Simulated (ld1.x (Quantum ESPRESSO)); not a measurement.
**Scattering properties, RRKJ potential for In**

* Element: In
* Generator: ld1.x (Quantum ESPRESSO) 7.5
* Type: norm-conserving RRKJ (Kleinman–Bylander form)
* Functional: PBEsol
* Relativity: scalar-relativistic
* Frozen core: [Kr]
* Valence charge: 13
* Reference configuration: 4d10 5s2 5p1
* Partial waves: 5p (bound): rc 2.80 bohr; 4d (bound): rc 1.55 bohr; 5s (bound): rc 1.80 bohr
* Local potential: the s channel
* Core correction: Bessel-smoothed model core, default radius (core density twice the valence density)
* rho0: 0.005

The phase is arctan(r·u′/u) with u = r·R(r), unwrapped; energies in Ry, scanned from -3 to 5 Ry. A pole is an energy at which the radial function vanishes at the test radius. The pseudo phase is shifted by a multiple of π to meet the all-electron one at the reference energy, and phase errors are pseudo minus all-electron; the curves can meet again beyond the range given. Levels narrower than the energy grid can be missing from the lists of poles.

| channel | radius (bohr) | reference energy (Ry) | poles, all-electron | poles, pseudo | unbroken range about the reference energy with phases within 0.05 rad | phase error 1 Ry above the reference energy (rad) |
| --- | --- | --- | --- | --- | --- | --- |
| s | 3.05 | -0.61 | 0.19 | 0.18, 4.46 | below 1.6 | -0.004 |
| p | 3.05 | -0.19 | 1.17 | 1.16 | below 3.0 | -0.002 |
| d | 3.05 | -1.37 | -1.33, 2.98 | -1.33, 3.49 | below 0.4 | +0.007 |

Phases in the d channel:

```
E (Ry)  all-electron  pseudo
 -3.00         1.380   1.380
 -2.76         1.371   1.372
 -2.52         1.361   1.361
 -2.28         1.348   1.349
 -2.04         1.331   1.331
 -1.80         1.302   1.304
 -1.56         1.224   1.225
 -1.32        -1.595  -1.595
 -1.08        -1.786  -1.784
 -0.84        -1.834  -1.831
 -0.60        -1.873  -1.869
 -0.36        -1.919  -1.911
 -0.12        -1.977  -1.965
  0.12        -2.062  -2.039
  0.36        -2.196  -2.153
  0.60        -2.440  -2.344
  0.84        -2.913  -2.696
  1.08        -3.591  -3.282
  1.32        -4.072  -3.849
  1.56        -4.321  -4.181
  1.80        -4.458  -4.361
  2.04        -4.544  -4.470
  2.28        -4.604  -4.541
  2.52        -4.649  -4.593
  2.76        -4.684  -4.632
  3.00        -4.715  -4.663
  3.24        -4.742  -4.689
  3.48        -4.768  -4.712
  3.72        -4.794  -4.732
  3.96        -4.822  -4.752
  4.20        -4.853  -4.771
  4.44        -4.890  -4.789
  4.68        -4.937  -4.809
  4.92        -5.004  -4.830
```

Run time: the run behind this needed 1.2 s of wall time on one thread (processor not recorded).
